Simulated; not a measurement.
Starting geometry of a relaxation: HfCl3(OH) (intended: SMILES [OH][Hf]([Cl])([Cl])[Cl]), torsions set: Cl2-Hf1-O5-H6 = 0 deg.

```xyz
6

Hf     0.2363    -0.1673     0.0148
Cl     2.1885     0.7022    -0.6797
Cl     0.6212    -0.9523     2.0780
Cl    -0.1441    -1.9993    -1.2272
O     -1.3467     0.7573     0.0356
H     -1.5551     1.6595    -0.2214
```
Charge 0, spin multiplicity 1.

Level of theory: PBE0/def2-TZVP with def2 ECPs, restricted.

After 12 energy evaluations the energy has fallen by 0.59 eV and the intended bonds are there. The end point (C3v): minimum. The Hf–O–H unit has become linear, so the set torsion is no longer defined.

Final geometry:
Distances (Å): Hf1–Cl2 2.338, Hf1–Cl3 2.338, Hf1–Cl4 2.338, Hf1–O5 1.882, O5–H6 0.953; angles (°): Cl2–Hf1–Cl3 109.8, Cl2–Hf1–Cl4 109.8, Cl2–Hf1–O5 109.2, Cl3–Hf1–Cl4 109.8, Cl3–Hf1–O5 109.2, Cl4–Hf1–O5 109.2, Hf1–O5–H6 180.0.

Spin–orbit coupling is left out, which matters for heavy atoms. Bonds are judged by distance (1.2 times the sum of covalent radii, 1.32 for bridging hydrogen, 1.5 where pieces are held stiffly; atoms across a flat four-ring of two O, N, S or halogen bridges, and doubly bridged s-block atoms, are not joined).
